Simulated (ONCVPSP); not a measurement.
## Bk ONCV: all-electron and pseudo phase curves

```
Element                 : Bk (Z = 97)
Generator               : ONCVPSP 4.0.1
Type                    : optimised norm-conserving Vanderbilt (ONCV)
Functional              : PW91
Relativity              : scalar-relativistic
Frozen core             : [Xe] 4f14 5d10
Valence charge          : 19
Reference configuration : 5f9 6s2 6p6 (charge +2)
Partial waves           : 6s: rc 2.35 bohr, ncon 3, nbas 8, qcut 5.5 1/bohr, 2 projectors, debl 1.9 Ha; 6p: rc 2.50 bohr, ncon 3, nbas 6, qcut 6.3 1/bohr, 1 projector; d scattering state at 0.15 Ha: rc 2.45 bohr, ncon 5, nbas 8, qcut 3.5 1/bohr, 2 projectors, debl 2.2 Ha; 5f: rc 1.30 bohr, ncon 4, nbas 9, qcut 13.1 1/bohr, local
Local potential         : the f channel
Core correction         : Teter function, fcfact 3, rcfact 1.45
```

In the s channel the program set the typed energies aside and used -2.525, 0.050 Ha. In the d channel the program set the typed energies aside and used 0.050, 2.250 Ha.

The phase is arctan(r·R′/R) of the radial function R(r), unwrapped; energies in Ha, scanned from -4 to 5 Ha. A pole is an energy at which the radial function vanishes at the test radius. The pseudo phase is shifted by a multiple of π to meet the all-electron one at the reference energy, and phase errors are pseudo minus all-electron; the curves can meet again beyond the range given. Levels narrower than the energy grid can be missing from the lists of poles.

**Question.** For each channel, where are the poles, and over which energies does the pseudopotential scatter like the atom?

**Answer.**

```
channel  radius (bohr)  reference energy (Ha)  poles, all-electron  poles, pseudo  unbroken range about the reference energy with phases within 0.05 rad  phase error 1 Ha above the reference energy (rad)
      s           2.39                  -2.53          -2.41, 2.32    -2.41, 2.22                                                              below 3.2                                             -0.001
      p           2.54                  -1.39          -1.13, 3.02    -1.14, 2.37                                                             below -0.1                                             -0.016
      d           2.49                   0.05                 0.46           0.46                                                        the whole range                                             -0.001
      f           1.32                  -0.65                 1.14           1.19                                                              below 4.0                                             +0.003
```

Note: ghosts flagged at negative energy: s at -254.3 eV, p at -159.0 eV; GHOST(+) flagged for d at 59.0 eV. A true bound ghost makes a file unfit for plane-wave use.

Phases in the f channel:

| E (Ha) | all-electron | pseudo |
| --- | --- | --- |
| -3.98 | 1.110 | 1.115 |
| -3.74 | 1.078 | 1.083 |
| -3.50 | 1.038 | 1.044 |
| -3.26 | 0.990 | 0.996 |
| -3.02 | 0.928 | 0.935 |
| -2.78 | 0.849 | 0.857 |
| -2.54 | 0.744 | 0.753 |
| -2.30 | 0.601 | 0.611 |
| -2.06 | 0.404 | 0.415 |
| -1.82 | 0.140 | 0.149 |
| -1.58 | -0.181 | -0.174 |
| -1.34 | -0.505 | -0.501 |
| -1.10 | -0.777 | -0.776 |
| -0.86 | -0.982 | -0.982 |
| -0.62 | -1.131 | -1.131 |
| -0.38 | -1.241 | -1.241 |
| -0.14 | -1.325 | -1.324 |
| 0.10 | -1.391 | -1.389 |
| 0.34 | -1.444 | -1.441 |
| 0.58 | -1.488 | -1.485 |
| 0.82 | -1.526 | -1.522 |
| 1.06 | -1.560 | -1.555 |
| 1.30 | -1.590 | -1.584 |
| 1.54 | -1.618 | -1.610 |
| 1.78 | -1.645 | -1.635 |
| 2.02 | -1.670 | -1.659 |
| 2.26 | -1.695 | -1.682 |
| 2.50 | -1.720 | -1.705 |
| 2.74 | -1.746 | -1.728 |
| 2.98 | -1.773 | -1.751 |
| 3.22 | -1.802 | -1.776 |
| 3.46 | -1.833 | -1.802 |
| 3.70 | -1.868 | -1.830 |
| 3.94 | -1.908 | -1.861 |
| 4.18 | -1.953 | -1.895 |
| 4.42 | -2.007 | -1.935 |
| 4.66 | -2.073 | -1.980 |
| 4.90 | -2.154 | -2.034 |

The ONCVPSP run behind this took 6.2 s (wall time) on one thread (processor not recorded).
